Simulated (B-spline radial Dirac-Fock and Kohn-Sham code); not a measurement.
**Conversion-electron coefficients: Pu, 41.9 keV**

Z = 94 (plutonium), transition energy 41.9 keV. The computed values come from a radial B-spline solver: a Dirac-Hartree-Slater potential of the neutral atom with a Latter tail (no hole, which puts coefficients of high multipoles low close above an edge), finite nucleus with surface currents. The K shell is not open to conversion at this energy. Subshells that would emit electrons below 1 keV are left out.

```
subshell  electron energy (keV)     E2     E3        E4     M2      M3
      L1                  18.80   13.9    433      5810   2020   30800
      L2                  19.63    395  20900    408000    128    1700
      L3                  23.84    342  17200    366000    951  177000
      M1                  35.97   4.16    194      4450    577   13500
      M2                  36.35    106   7500    236000   45.1     974
      M3                  37.34   96.5   5700    161000    282   59500
      M4                  37.93   1.55    577    172000   5.28     797
      M5                  38.12  0.935    965    188000  0.235    1290
   total                          1040  59100  1.85e+06   4350  314000
```

Question: For a pure E2 transition, what fraction of decays emits a photon?

Answer: 1/(1 + α) = 0.000965 with the total α = 1040; the total includes the outer subshells that are not listed.
